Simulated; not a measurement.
Isolated molecules relaxed with PBE0-D4/def2-TZVP; ΔE leaves out vibrations. CCSD(T)/CBS adds triple-zeta CCSD(T) − MP2 to the extrapolated MP2 energy (def2 sets, frozen cores). This one scheme is used for every species. DFT in def2-TZVPP. B3LYP here is the variant with VWN-RPA as its local correlation; programs differ in this. HSE06 is defined as in plane-wave codes. One conformer a species, not always the lowest.

Consider the substitution at a C–Si bond: `C=CC[SiH3]` + `N[SiH3]` → `C=CCN[SiH3]` + SiH₄.

```json
{"level": "LDA (SPW92)", "ΔE (kcal/mol)": "14.9", "difference from CCSD(T)/CBS": "-1.4"}
{"level": "PBE-D4", "ΔE (kcal/mol)": "15.8", "difference from CCSD(T)/CBS": "-0.5"}
{"level": "revPBE-D4", "ΔE (kcal/mol)": "15.1", "difference from CCSD(T)/CBS": "-1.2"}
{"level": "BLYP-D4", "ΔE (kcal/mol)": "14.8", "difference from CCSD(T)/CBS": "-1.5"}
{"level": "r2SCAN-D4", "ΔE (kcal/mol)": "16.7", "difference from CCSD(T)/CBS": "0.4"}
{"level": "B97M-V", "ΔE (kcal/mol)": "16.6", "difference from CCSD(T)/CBS": "0.3"}
{"level": "PBE0-D4", "ΔE (kcal/mol)": "16.1", "difference from CCSD(T)/CBS": "-0.2"}
{"level": "B3LYP-D4", "ΔE (kcal/mol)": "15.2", "difference from CCSD(T)/CBS": "-1.1"}
{"level": "r2SCANh-D4", "ΔE (kcal/mol)": "16.7", "difference from CCSD(T)/CBS": "0.4"}
{"level": "HSE06-D4", "ΔE (kcal/mol)": "16.1", "difference from CCSD(T)/CBS": "-0.2"}
{"level": "BHLYP-D4", "ΔE (kcal/mol)": "15.3", "difference from CCSD(T)/CBS": "-1.0"}
{"level": "CAM-B3LYP-D4", "ΔE (kcal/mol)": "14.9", "difference from CCSD(T)/CBS": "-1.4"}
{"level": "ωB97X-V", "ΔE (kcal/mol)": "15.1", "difference from CCSD(T)/CBS": "-1.2"}
{"level": "ωB97M-V", "ΔE (kcal/mol)": "16.2", "difference from CCSD(T)/CBS": "-0.1"}
{"level": "B2PLYP", "ΔE (kcal/mol)": "15.9", "difference from CCSD(T)/CBS": "-0.4"}
{"level": "PBE-QIDH", "ΔE (kcal/mol)": "16.5", "difference from CCSD(T)/CBS": "0.2"}
{"level": "PBE", "ΔE (kcal/mol)": "16.1", "difference from CCSD(T)/CBS": "-0.2"}
{"level": "revPBE", "ΔE (kcal/mol)": "16.4", "difference from CCSD(T)/CBS": "0.1"}
{"level": "r2SCAN", "ΔE (kcal/mol)": "16.8", "difference from CCSD(T)/CBS": "0.5"}
{"level": "PBE0", "ΔE (kcal/mol)": "16.4", "difference from CCSD(T)/CBS": "0.1"}
{"level": "B3LYP", "ΔE (kcal/mol)": "15.6", "difference from CCSD(T)/CBS": "-0.7"}
{"level": "r2SCANh", "ΔE (kcal/mol)": "16.8", "difference from CCSD(T)/CBS": "0.5"}
{"level": "r2SCAN0", "ΔE (kcal/mol)": "16.9", "difference from CCSD(T)/CBS": "0.6"}
{"level": "HSE06", "ΔE (kcal/mol)": "16.4", "difference from CCSD(T)/CBS": "0.1"}
{"level": "BHLYP", "ΔE (kcal/mol)": "15.5", "difference from CCSD(T)/CBS": "-0.8"}
{"level": "CAM-B3LYP", "ΔE (kcal/mol)": "15.2", "difference from CCSD(T)/CBS": "-1.1"}
{"level": "HF/def2-SVP", "ΔE (kcal/mol)": "11.5", "difference from CCSD(T)/CBS": "-4.8"}
{"level": "MP2/def2-SVP", "ΔE (kcal/mol)": "12.4", "difference from CCSD(T)/CBS": "-3.9"}
{"level": "CCSD/def2-SVP", "ΔE (kcal/mol)": "11.1", "difference from CCSD(T)/CBS": "-5.2"}
{"level": "CCSD(T)/def2-SVP", "ΔE (kcal/mol)": "10.9", "difference from CCSD(T)/CBS": "-5.4"}
{"level": "HF/def2-TZVPP", "ΔE (kcal/mol)": "14.4", "difference from CCSD(T)/CBS": "-1.9"}
{"level": "MP2/def2-TZVPP", "ΔE (kcal/mol)": "16.7", "difference from CCSD(T)/CBS": "0.4"}
{"level": "SCS-MP2/def2-TZVPP", "ΔE (kcal/mol)": "15.5", "difference from CCSD(T)/CBS": "-0.8"}
{"level": "CCSD/def2-TZVPP", "ΔE (kcal/mol)": "15.4", "difference from CCSD(T)/CBS": "-0.9"}
{"level": "CCSD(T)/def2-TZVPP", "ΔE (kcal/mol)": "15.4", "difference from CCSD(T)/CBS": "-0.9"}
{"level": "MP2/def2-QZVPP", "ΔE (kcal/mol)": "17.2", "difference from CCSD(T)/CBS": "0.9"}
{"level": "SCS-MP2/def2-QZVPP", "ΔE (kcal/mol)": "16.1", "difference from CCSD(T)/CBS": "-0.2"}
{"level": "HF/CBS(def2)", "ΔE (kcal/mol)": "14.5", "difference from CCSD(T)/CBS": "-1.8"}
{"level": "MP2/CBS(def2)", "ΔE (kcal/mol)": "17.5", "difference from CCSD(T)/CBS": "1.2"}
{"level": "CCSD/CBS(def2)", "ΔE (kcal/mol)": "16.3", "difference from CCSD(T)/CBS": "0.0"}
{"level": "CCSD(T)/CBS", "ΔE (kcal/mol)": "16.3", "difference from CCSD(T)/CBS": "0"}
```

Largest T1 diagnostic among the species: 0.011.

Leaving LDA and LC-ωPBE aside and taking each functional with its dispersion term where it has one, the values, not all of them listed here, spread over 1.9 kcal/mol, from BLYP-D4 to r2SCAN0-D4. LDA lies −1.2 kcal/mol from PBE without D4. At CCSD(T), def2-SVP lies −5.4 kcal/mol from the extrapolated value and def2-TZVPP −0.9 kcal/mol. In def2-TZVPP, CCSD(T) changes the Hartree–Fock value by +1.0 kcal/mol (the triples alone add +0.0 kcal/mol) and MP2 changes it by +2.2 kcal/mol.

CCSD(T)/CBS has its own doubt, a few kJ/mol and more with outer-core shells, so smaller differences from it don't rank the levels.

Wall-clock times of runs on species here (5 to 14 atoms): BLYP-D4/def2-TZVPP single point (4 runs), 0.5 to 2.9 s each; PBE0-D4/def2-TZVPP single point (4 runs), 0.45 to 4.2 s each; B3LYP-D4/def2-TZVPP single point (4 runs), 0.65 to 7.5 s each; r2SCAN0-D4/def2-TZVPP single point (4 runs), 1.1 to 7.5 s each; PBE0-D4/def2-TZVP relaxation (4 runs), 2 to 67 s each; PBE0-D4/def2-TZVP vibrational analysis (4 runs), 9 s to 4.2 min each. They ran on 2 to 4 threads of Arm Neoverse N1 or Arm Neoverse V2 (where recorded). Some hosts were shared, and the program was a development build.
